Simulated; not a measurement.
Reactions of C2H8BNS (`CBSCN`).

Program: an electronic-structure code. Geometries: PBE0-D4/def2-TZVP. ΔE: electronic, gas phase. CCSD(T)/CBS is the MP2 limit (def2-TZVPP, def2-QZVPP) plus CCSD(T) − MP2 in def2-TZVPP, frozen cores. This one scheme is used for every species. Each species was taken in one conformer, which may not be the lowest.

(1) Order these by ΔE at CCSD(T)/CBS, lowest first. (Best estimate.)
A. `CBSCN` + `CNC` → `CBN(C)C` + `NCS`
B. `CBSCN` → `CSB(C)N`
C. `CBSCN` + `NBCF` → `CBBN` + `NCSCF`
D. `CBSCN` + NH₃ → `CBN` + `NCS`
E. `CBSCN` + H₂ → `BSCN` + CH₄
F. `CBSCN` + `BCBO` → `CBCBO` + `BSCN`
G. `CBSCN` + `CNCO` → `CBNCO` + `CSCN`

Largest T1 diagnostic: 0.013, for `BCBO`.

## Answers

(1) B (-166.3 kJ/mol), G (-72.7 kJ/mol), A (-36.1 kJ/mol), D (-22.3 kJ/mol), E (-9.5 kJ/mol), F (+6.7 kJ/mol), C (+183.4 kJ/mol).

Wall-clock times of runs on species here: PBE0-D4/def2-TZVP vibrational analysis (13 runs), 0.15 s to 3.2 min each. They ran on 2 threads of various AMD EPYC and Arm Neoverse processors (where recorded), plus one NVIDIA H100 GPU for one of the runs. Some shared hosts and GPUs; development build.
